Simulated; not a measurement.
Ra2+, configuration [Rn]. All-electron calculation, Dirac Kohn-Sham, LDA (Slater exchange, Perdew-Wang correlation), spin-unpolarised, spherical densities, point nucleus. Program: a radial shooting solver on a logarithmic mesh with Libxc functionals.

Spin-orbit splittings of the eigenvalues, e(l+1/2) - e(l-1/2), with zeta = 2 splitting/(2l+1) and mean radii in bohr:

shell  occ.  splitting (eV)  zeta (eV)  <r> j=l-1/2  <r> j=l+1/2
2p        6            3073       2049      0.04922      0.05891
3p        6           699.5      466.4       0.1481       0.1656
3d       10           145.1      58.04       0.1432       0.1484
4p        6           178.4      118.9       0.3431       0.3789
4d       10           33.12      13.25       0.3781       0.3891
4f       14           8.235      2.353       0.3851       0.3907
5p        6           39.41      26.27       0.7674       0.8495
5d       10           5.583      2.233       0.9792        1.010
5f        0          0.2873    0.08209        2.258        2.339
6p        6           5.861      3.907        1.894        2.132

Timing: the calculation behind this took 0.21 s of wall time on one thread (processor not recorded).
